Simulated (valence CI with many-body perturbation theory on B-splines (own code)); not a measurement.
**Missing levels of Lr XCI**

Method: relativistic CI+MBPT: three valence electrons over a frozen Dirac-Fock core [Ne], radial functions for each j: 11 s, 11 p, 10 d, 8 f, 5 g, 2 h, with the one-electron correlation potential Σ1 (screened to all orders), the two-electron term Σ2, the three-electron term Σ3, Breit, model QED; selected single and double excitations, second order for the rest, scaled by the run's own slope (own B-spline code, finite nucleus).

No measured spectrum was set against this ion. As an estimate, large intervals hold to a few tenths of a per cent, small ones and those within an open d or f shell to about a per cent.

| Level | E (Ry) |
| --- | --- |
| (3s^2 3p1/2) J=1/2 | 0.00 |
| (3s 3p1/2^2) J=1/2 | 21.69 |
| (3s^2 3p3/2) J=3/2 | 139.66 |
| (3s 3p1/2 3p3/2) J=3/2 [a] | ? |
| (3s 3p1/2 3p3/2) J=5/2 | 159.74 |
| (3s 3p1/2 3p3/2) J=3/2 [b] | ? |
| (3s 3p1/2 3p3/2) J=1/2 | 163.16 |
| (3s^2 3d3/2) J=3/2 | 166.78 |
| (3s 3p1/2 3d3/2) J=3/2 [a] | 180.95 |
| (3s 3p1/2 3d3/2) J=5/2 | 183.27 |
| (3p1/2^2 3p3/2) J=3/2 | 183.48 |
| (3s 3p1/2 3d3/2) J=1/2 | ? |
| (3s 3p1/2 3d3/2) J=3/2 [b] | 188.27 |
| (3s^2 3d5/2) J=5/2 | ? |
| (3p1/2^2 3d3/2) J=3/2 | ? |
| (3s 3p1/2 3d5/2) J=5/2 [a] | ? |
| (3s 3p1/2 3d5/2) J=7/2 | 212.64 |
| (3s 3p1/2 3d5/2) J=5/2 [b] | 213.81 |
| (3s 3p1/2 3d5/2) J=3/2 | 214.11 |
| (3p1/2^2 3d5/2) J=5/2 | 236.52 |

Levels are named by their leading jj configuration (3d3/2^4 stands for four electrons in 3d with j = 3/2), which in mixed levels can hold well under half, so a name can repeat and another be missing. Letters in brackets count levels of one name in rising energy.

(1) The levels stand in rising order. What does the calculation give for the missing energies?

Results:

(1) (3s 3p1/2 3p3/2) J=3/2 [a] 157.60; (3s 3p1/2 3p3/2) J=3/2 [b] 161.32; (3s 3p1/2 3d3/2) J=1/2 186.60; (3s^2 3d5/2) J=5/2 192.48; (3p1/2^2 3d3/2) J=3/2 207.00; (3s 3p1/2 3d5/2) J=5/2 [a] 210.83.

Time and hardware: the calculation behind this took 69 s on one thread of Arm Neoverse V1. The host was shared with other jobs, which can slow a run.
